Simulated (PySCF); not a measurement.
GeH₂, neutral, multiplicity 1. Atoms are numbered in the order given.

```xyz
3

Ge     0.0000     0.0000     0.0661
H      0.0000     1.1380    -1.0573
H      0.0000    -1.1380    -1.0573
```
Charge 0, spin multiplicity 1.

Geometry optimised at B3LYP-D3(BJ)/def2-TZVPD. The isomer is the one that the SMILES or the coordinates give; other isomers of the formula were not compared.

These are PySCF with PBE/def2-TZVPD values and carry that method's errors.

Atomic charges (e):

```tsv
atom	meta-Löwdin	IAO
Ge1	0.13	[?]
H2	-0.07	[?]
H3	-0.07	[?]
```

Question: Some entries are withheld; supply them. (Estimate from the structure and the level; the computed values follow.)

Answer: 
- Ge1, IAO: 0.18
- H2, IAO: -0.09
- H3, IAO: -0.09
